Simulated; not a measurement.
CClGeN, SMILES `[C-]#[N+][Ge][Cl]` (lower singlet) (charge 0, multiplicity 1). This singlet lies 2.52 eV below the relaxed triplet at the level frozen-core CCSD(T)/cc-pVTZ // B3LYP-D3(BJ)/def2-TZVP.

The numbers are results of LC-ωPBE/cc-pVTZ // B3LYP-D3(BJ)/def2-TZVP, not measurements.

Input:
```yaml
crystal:
  periodic: [false, false, false]
  atoms:
    - { symbol: C, position_ang: [-1.929615, -0.397578, 0.112597] }
    - { symbol: N, position_ang: [-0.848257, -0.01178, -0.145241] }
    - { symbol: Ge, position_ang: [0.687799, 1.034669, -0.520946] }
    - { symbol: Cl, position_ang: [2.090069, -0.625314, -0.807452] }
basis:
  gaussian: { orbitals: cc-pVTZ }
hamiltonian:
  xc: lc_wpbe
```

Output:

```
Functional definition: LC-wPBE
969 factors; their error is unknown
225 factors; integrals over basis functions are off by at most 5.0e-5 eV
mean field evaluation 1: about -71553.6448 eV, gradient 4.2e1 eV
mean field evaluation 2: about -71554.1115 eV, gradient 4.1e1 eV
mean field evaluation 4: about -71557.0247 eV, gradient 2.2e0 eV
mean field evaluation 8: about -71557.0384 eV, gradient 3.6e-2 eV
mean field evaluation 16: about -71557.0186 eV, gradient 3.6e-5 eV
mean field -71557.01862459 eV, -2629.6719313644 hartree, gradient 3.6e-5 eV, S^2 0.000000; 0 other end points of the search recorded, 0 dependent functions left out
reference -71557.01862460 eV, -2629.6719313646 hartree; 31, 31 occupied and 106, 106 virtual orbitals, 969 factors
Total energy: -71557.01862460 eV, -2629.6719313646 hartree
```
